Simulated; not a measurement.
One composition, many first guesses: C2H8Cl2Si2, drawn as C[Si@H](Cl)C[SiH2]Cl. Multiplicity 1 throughout.

Start A:

```xyz
14

C     -2.1377    -0.6502    -0.4696
Si    -0.4393    -0.0679    -0.9787
Cl     0.7437    -1.7359    -1.4318
C      0.3178     0.9091     0.4252
Si     1.9040     0.1065     1.0058
Cl     3.5173     1.4243     0.7865
H     -2.5975    -1.2208    -1.3024
H     -2.7716     0.2272    -0.2272
H     -2.0519    -1.3029     0.4232
H     -0.5638     0.7891    -2.1672
H      0.5485     1.9323     0.0643
H     -0.4008     0.9725     1.2679
H      1.7733    -0.2940     2.4148
H      2.1580    -1.0893     0.1891
```
Charge 0, spin multiplicity 1.

Method: PBE0/def2-TZVP, restricted.

|  | start | first stationary point | final structure | point group; torsions Cl3-Si2-C4-Si5, Si2-C4-Si5-Cl6, H7-C1-Si2-Cl3 (°) | ΔE (kcal/mol) |
|---|---|---|---|---|---|
| A | torsions set: Cl3-Si2-C4-Si5 = 0 deg, Si2-C4-Si5-Cl6 = 120 deg, H7-C1-Si2-Cl3 = -60 deg | minimum | same bonds | C1; -46, -165, -58 | 0.2 |
| B | torsions set: Cl3-Si2-C4-Si5 = 60 deg, Si2-C4-Si5-Cl6 = 120 deg, H7-C1-Si2-Cl3 = 120 deg | minimum | same bonds | C1; 50, 165, 61 | 0.0 |
| C | torsions set: Cl3-Si2-C4-Si5 = -120 deg, Si2-C4-Si5-Cl6 = 0 deg, H7-C1-Si2-Cl3 = 180 deg | very flat minimum | same bonds | C1; 159, 60, -178 | 0.0 |
| D | torsions set: Cl3-Si2-C4-Si5 = 0 deg, Si2-C4-Si5-Cl6 = -60 deg, H7-C1-Si2-Cl3 = 180 deg | very flat minimum | same bonds | C1; -56, -66, -180 | 0.4 |
| E | torsions set: Cl3-Si2-C4-Si5 = 120 deg, Si2-C4-Si5-Cl6 = 120 deg, H7-C1-Si2-Cl3 = 0 deg | very flat minimum | same bonds | C1; 159, 60, -58 | 0.0 |
| F | force-field geometry of the drawing | minimum | same bonds | C1; 54, -90, 61 | 1.3 |

ΔE is the electronic energy of the final structure above the lowest one found. Bonds are judged by distance (1.2 times the sum of covalent radii, 1.32 for bridging hydrogen, 1.5 where pieces are held stiffly; atoms across a flat four-ring of two O, N, S or halogen bridges, and doubly bridged s-block atoms, are not joined). An optimiser finds the nearest stationary point, so a lower structure may exist.
